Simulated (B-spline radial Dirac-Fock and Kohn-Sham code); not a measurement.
Calculated with a B-spline atomic structure program, using ΔSCF Dirac-Fock with Breit, self-energy and vacuum polarisation, finite nucleus, configuration average. Free atoms and ions in their tabulated ground configurations, energies from the vacuum level.

Q: Order these levels by binding energy, lowest first.
A. Lu 3d5/2
B. U⁷⁺ 4p1/2
C. Pa³⁺ 4d3/2
D. Ds 4d5/2
E. Md⁷⁺ 4d3/2
F. Nd³⁺ 3p3/2

A: C (780.6 eV), E (1236.3 eV), F (1340.3 eV), B (1386.6 eV), D (1441.1 eV), A (1596.9 eV).
